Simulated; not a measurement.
Program: an electronic-structure code.

The input (input.yaml):

```yaml
accuracy: low
crystal:
  lattice:
    - [5.048742, 0.0, 0.0]
    - [2.524371, 4.372339, 0.0]
    - [0.0, 0.0, 15.776426]
  atoms:
    - { symbol: H, position: [0.1666667, 0.1666667, 0.0633857] }
    - { symbol: H, position: [0.6666667, 0.1666667, 0.0633857] }
    - { symbol: H, position: [0.1666667, 0.6666667, 0.0633857] }
    - { symbol: H, position: [0.6666667, 0.6666667, 0.0633857] }
    - { symbol: C, position: [0.1666667, 0.1666667, 0.13311] }
    - { symbol: C, position: [0.6666667, 0.1666667, 0.13311] }
    - { symbol: C, position: [0.1666667, 0.6666667, 0.13311] }
    - { symbol: C, position: [0.6666667, 0.6666667, 0.13311] }
    - { symbol: C, position: [-0.1666667, 0.3333333, 0.1657717] }
    - { symbol: C, position: [0.3333333, 0.3333333, 0.1657717] }
    - { symbol: C, position: [-0.1666667, 0.8333333, 0.1657717] }
    - { symbol: C, position: [0.3333333, 0.8333333, 0.1657717] }
    - { symbol: C, position: [-0.1648608, 0.33392262, 0.26052892] }
    - { symbol: C, position: [0.35572843, 0.32577942, 0.26384876] }
    - { symbol: C, position: [-0.15733247, 0.81064312, 0.26416541] }
    - { symbol: C, position: [0.34681088, 0.85224307, 0.264003] }
    - { symbol: C, position: [-0.00433087, 0.00360132, 0.29825677] }
    - { symbol: C, position: [0.49446471, 0.01207034, 0.28918713] }
    - { symbol: C, position: [-0.00438977, 0.51134733, 0.28898634] }
    - { symbol: C, position: [0.52111645, 0.50302107, 0.28724677] }
    - { symbol: H, position: [0.00138956, 0.48237726, 0.35139562] }
    - { symbol: H, position: [0.53405859, 0.4599631, 0.35776407] }
    - { symbol: Ge, position: [0.02939709, 0.01537821, 0.42704891] }
    - { symbol: H, position: [0.11675143, -0.30685568, 0.45812545] }
    - { symbol: H, position: [0.48159914, 0.02170724, 0.36543825] }
    - { symbol: H, position: [-0.13104219, 0.26143244, 0.49867616] }
    - { symbol: H, position: [0.33563336, 0.03729009, 0.43979015] }
basis:
  ecutwfc: 420.0
kpoints:
  mp_grid: { grid: [2, 2, 1] }
hamiltonian:
  xc: lda
  pseudopotentials: { kind: paw, paw: { folder: soft_1 } }
scf:
  occupations: { method: fermi_dirac, width: 0.05 }
  lower_state_search: "off"
  max_iter: 90
md:
  timestep: 7.5
  n_steps: 25
  ensemble: nvt_langevin
  temperature: 2400.0
  initial_velocities: maxwell_boltzmann
  seed: 125031
  friction: 0.005
  constraints: [{ sites: [0, 1, 2, 3, 4, 5, 6, 7, 8, 9, 10, 11] }]
  temperature_schedule: [{ n_steps: 500, end_temperature: 100.0 }]
```

Launched with:

```bash
$ dft run input.yaml --threads 1 --pin off --max-ram 3072MiB --backend cpu --events-out ev --progress --plain --runs-dir out
```

Does this input run?

The input was rejected before any iteration.

```
Error: invalid value for `md.temperature_schedule`: takes 500 steps (the sum of its n_steps), more than the run's md.n_steps: 25 — raise that, or shorten the schedule
```

Timing: the LDA dynamics run behind this (27 atoms in its input) lasted 0.11 s of wall time on one thread of Arm Neoverse V2, with a peak memory of 0.092 GiB. The host was shared with other jobs. The program was a development build.
